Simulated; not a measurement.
Input:

```yaml
crystal:
  periodic: [false, false, false]
  atoms:
    - { symbol: W, position_ang: [0.0, 0.0, 0.0] }
    - { symbol: Cl, position_ang: [0.0, 0.0, 2.74] }
    - { symbol: O, position_ang: [1.94, 0.0, 0.0] }
    - { symbol: H, position_ang: [2.2771, -0.9519, -0.0197] }
    - { symbol: O, position_ang: [0.0, 1.94, 0.0] }
    - { symbol: H, position_ang: [-0.6343, 2.2771, -0.71] }
    - { symbol: O, position_ang: [-1.94, 0.0, 0.0] }
    - { symbol: H, position_ang: [-2.2771, -0.1263, 0.9437] }
    - { symbol: O, position_ang: [0.0, -1.94, 0.0] }
    - { symbol: H, position_ang: [0.3816, -2.2771, 0.8723] }
    - { symbol: O, position_ang: [0.0, 0.0, -1.94] }
    - { symbol: H, position_ang: [0.5278, 0.7924, -2.2771] }
    - { symbol: O, position_ang: [1.4721, 1.5335, 0.7063] }
    - { symbol: H, position_ang: [2.2027, 1.0805, 1.2365] }
    - { symbol: H, position_ang: [1.039, 1.0824, 1.9242] }
basis:
  gaussian: { orbitals: def2-SVP }
hamiltonian:
  xc: pbe
relax:
  f_tol: 0.15
  max_steps: 25
  restrain:
    - { distance: [0, 12], at: 3.14, k: 30.0 }
    - { distance: [14, 1], at: 2.57, k: 30.0 }
    - { distance: [0, 1], at: 2.39, k: 30.0 }
    - { distance: [14, 12], at: 1.01, k: 30.0 }
```

Command:

```bash
$ dft run input.yaml --threads 4 --pin off --max-ram 5120MiB --backend cpu --events-out ev --progress --plain --runs-dir out
```

Hardware: 4 threads of Intel(R) Xeon(R) 6975P-C (Granite Rapids) (shared host).

Question: Roughly how long does this run take, and how much memory?

Answer: 48 s, with a peak of 0.28 GiB, for 25 ionic steps.
